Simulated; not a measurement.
Basis sets compared for Cr(mesitylene)(CO)3 (C12H12CrO3). Total charge 0; singlet. Geometry r2SCAN-D4/def2-SVP. The program on 2 threads of AMD EPYC 7R13 on a shared host and a share (18 GiB) of an NVIDIA H100 80GB HBM3; times are rough, and most runs start from earlier orbitals.

```
atom   x (Å)   y (Å)   z (Å)
  C1   1.012   1.937  -2.077
  C2   0.287   0.870  -1.310
  C3   0.758  -0.471  -1.320
  C4   0.089  -1.486  -0.584
  C5   0.606  -2.895  -0.588
  C6  -1.092  -1.152   0.133
  C7  -1.581   0.181   0.157
  C8  -2.820   0.524   0.931
  C9  -0.895   1.180  -0.587
 C10   1.627  -0.989   1.643
 C11  -0.089   0.767   2.393
 C12   1.862   1.448   0.871
Cr13   0.539   0.195   0.777
 O14   2.312  -1.762   2.173
 O15  -0.516   1.129   3.410
 O16   2.699   2.254   0.902
 H17   0.890   2.921  -1.604
 H18   2.087   1.719  -2.145
 H19   0.611   2.000  -3.103
 H20   1.685  -0.711  -1.846
 H21   0.347  -3.417   0.344
 H22   1.698  -2.919  -0.704
 H23   0.162  -3.456  -1.428
 H24  -1.593  -1.919   0.729
 H25  -2.934  -0.127   1.809
 H26  -2.798   1.567   1.277
 H27  -3.710   0.395   0.293
 H28  -1.245   2.215  -0.546
```

Single mean-field runs in def2-TZVP are fitted with def2-universal-jkfit. The restricted singlet is unstable towards broken spin symmetry in Hartree–Fock (as tested in another run); at PBE-D4/def2-SVP, PBE-D4/def2-TZVP, PBE0-D4/def2-SVP, PBE0-D4/def2-TZVP this wasn't settled. No other spin state of charge 0 was run.

Binding counts from free atoms (C triplet, Cr septet, O triplet, H doublet) in the same basis, without a counterpoise term.

```csv
level,functions,energy (Eh),HOMO (eV),LUMO (eV),binding per atom (eV),wall time
PBE-D4/def2-SVP,301,-1733.1352,-4.85,-1.57,5.20,5.5 s
PBE0-D4/def2-SVP,301,-1733.1253,-5.90,-0.72,4.99,7.5 s
```

Task: Estimate the rows for PBE-D4/def2-TZVP (with forces), PBE0-D4/def2-TZVP.

Result: 
| level | functions | energy (Eh) | HOMO (eV) | LUMO (eV) | binding per atom (eV) | wall time |
| --- | --- | --- | --- | --- | --- | --- |
| PBE-D4/def2-TZVP (with forces) | 582 | -1734.0435 | -5.01 | -1.76 | 5.12 | 6 s |
| PBE0-D4/def2-TZVP | 582 | -1734.0252 | -6.00 | -0.87 | 4.92 | 7 s |
